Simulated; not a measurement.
Rf3+, configuration [Rn] 5f13.5 7s1.5 (fractional occupations, a model configuration). Method: Dirac Kohn-Sham, BLYP, spin-unpolarised, spherical densities, finite nucleus; open shells fill j = l - 1/2 first; Fermi nuclear charge, rms radius 5.95 fm (estimated from 0.836 A^(1/3) + 0.57 fm); computed with a radial shooting solver on a logarithmic mesh with Libxc functionals.

Normalised radial functions P(r) = r R(r) (large component), r in bohr:

```
   r/bohr * 5d5/2, o 6s1/2, + 6p3/2 (the largest magnitude, 1.38, reaches the edge; | marks zero, & curves that meet)
  0.00105                             & o
 0.001423                             & o
 0.001944                             &  o
 0.002655                             &  o
 0.003628                             &  o
 0.004916                             *+ o
 0.006716                             *+ o
 0.009176                             *o+
  0.01244                             o*+
  0.01699                           o |* +
  0.02321                         o   | * +
  0.03145                        o    |  +*
  0.04297                           o | +    *
  0.05871                            +| o       *
   0.0802                         +   |     o    *
   0.1087                        +    |    o *
   0.1485                         *o  +
   0.2029               *    o        |     +
   0.2749                *          o |    +
   0.3756                         +   |  *      o
   0.5131                   +         |        o             *
   0.6954                     o    +  |                          *
   0.9501       o                     |           +    *
    1.298          o                  |      *           +
    1.773                    o        |*             +
    2.403                           o *      +
    3.283                             & +
    4.485                             &
    6.079                             &
    8.304                             &
```

5d5/2: eigenvalue -193.51 eV, 2 radial nodes at r = 0.135, 0.357 bohr, <r> = 0.700 bohr, 90 % of the charge inside 1.01 bohr. 6s1/2: eigenvalue -108.03 eV, 5 radial nodes at r = 0.0121, 0.0516, 0.134, 0.291, 0.614 bohr, <r> = 1.14 bohr, 90 % of the charge inside 1.61 bohr. 6p3/2: eigenvalue -59.035 eV, 4 radial nodes at r = 0.0534, 0.149, 0.335, 0.735 bohr, <r> = 1.49 bohr, 90 % of the charge inside 2.14 bohr.

Cost: the calculation behind this needed 0.26 s (wall time) on one thread (processor not recorded).
